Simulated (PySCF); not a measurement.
Cl$_{2}$Pb, charge -1, doublet, geometry from GFN2-xTB (such geometries of metal compounds can be far from the true shape) (a state made from the parent by changing its charge; the spin is typed, not shown lowest) (core potentials on Pb).

Input for PySCF:
```python
from pyscf import gto, scf, dft

mol = gto.Mole()
mol.atom = '''
    Pb    0.007043   -0.010256    0.425939
    Cl    1.479003    1.683376   -1.012065
    Cl   -1.512976   -1.633907   -1.042464
'''
mol.basis = 'def2-svp'
mol.ecp = {'Pb': 'def2-svp'}
mol.charge = -1
mol.spin = 1
mol.verbose = 3
mol.build()

mf = dft.UKS(mol)
mf.xc = 'bhandhlyp'
mf.kernel()
```

Question: Predict the nuclear repulsion energy from PySCF with BHANDHLYP/def2-SVP.

Answer: 182.7532 Eh

Question: What Mulliken (on the basis functions themselves) charges in atom order does BHANDHLYP/def2-SVP give?

Answer: Pb1 0.15, Cl2 -0.58, Cl3 -0.58

Question: Estimate the HOMO energy that BHANDHLYP/def2-SVP returns for this input.

Answer: -0.41 eV

Question: Give the total energy at the level BHANDHLYP/def2-SVP.

Answer: -1113.0170 Eh

Question: What is the computed number of basis functions (BHANDHLYP/def2-SVP)?

Answer: 62

These values belong to the state on which the SCF converged, which isn't shown to be the lowest.
